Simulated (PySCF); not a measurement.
[La(HCOO)]2+ at several levels of theory

Computed with PySCF 2.14.0 (density fitting, no spin-orbit coupling) at the geometry relaxed with BP86:

```xyz
5
[La(HCOO)]2+ (singlet)
La    0.0000    0.0000   -0.3907
O     1.1014    0.0000    1.6033
O    -1.1014    0.0000    1.6033
C     0.0000    0.0000    2.2884
H     0.0000    0.0000    3.4047
```

```json
{"level": "BP86", "basis": "La lcecp-1-SVP with ECP46, O def2-SVP, C def2-SVP, H def2-SVP", "state": "singlet", "HOMO (eV)": "-18.16", "gap (eV)": "4.11", "charge on La1 (e)": "1.95", "population of f-type functions on La1 (polarisation alone where 4f lies in the core)": "0.06", "dipole about the centre of mass (D)": "3.59", "largest force component (eV/Å)": "0.01"}
{"level": "BP86", "basis": "La lcecp-1-TZVP with ECP46, O def2-TZVP, C def2-TZVP, H def2-TZVP", "state": "singlet", "HOMO (eV)": "-18.06", "gap (eV)": "4.18", "charge on La1 (e)": "2.08", "population of f-type functions on La1 (polarisation alone where 4f lies in the core)": "0.08", "dipole about the centre of mass (D)": "3.52", "largest force component (eV/Å)": "0.61"}
{"level": "BP86", "basis": "La x2c-SVPall, O x2c-SVPall, C x2c-SVPall, H x2c-SVPall", "state": "singlet", "HOMO (eV)": "-18.24", "gap (eV)": "4.12", "charge on La1 (e)": "1.93", "population of f-type functions on La1 (polarisation alone where 4f lies in the core)": "0.17", "dipole about the centre of mass (D)": "3.52", "largest force component (eV/Å)": "1.20"}
```

In the lcecp rows the 4f levels are missing from HOMO and gap, and the state counts the valence alone.

Charges are Mulliken's, which hang on the basis. The relaxation used the grid (50, 194), these runs (75, 302) or, all-electron (x2c bases, spin-free X2C Hamiltonian), (99, 590).

(1) Order these levels, in the first row's basis, by the HOMO–LUMO gap they give here, smallest first.
A. TPSSh
B. HF
C. B3LYP
D. wB97X

(2) And their other results?

Results:

(1) A (5.17 eV), C (5.81 eV), D (10.98 eV), B (13.09 eV).

(2) 
```csv
level,state,HOMO (eV),gap (eV),charge on La1 (e),population of f-type functions on La1 (polarisation alone where 4f lies in the core),dipole about the centre of mass (D),largest force component (eV/Å)
HF,singlet,-23.16,13.09,2.28,0.05,5.20,2.66
wB97X,singlet,-21.84,10.98,2.08,0.06,4.58,1.22
B3LYP,singlet,-19.31,5.81,2.01,0.06,4.00,0.78
TPSSh,singlet,-18.68,5.17,2.02,0.05,3.94,0.58
```

Time and hardware: 7 timed runs behind this (inputs of 5 atoms) took 1.8 to 19 s of wall time each (median 4.2 s), on 2 threads of Arm Neoverse V1. The hosts were shared, so the times are rough.
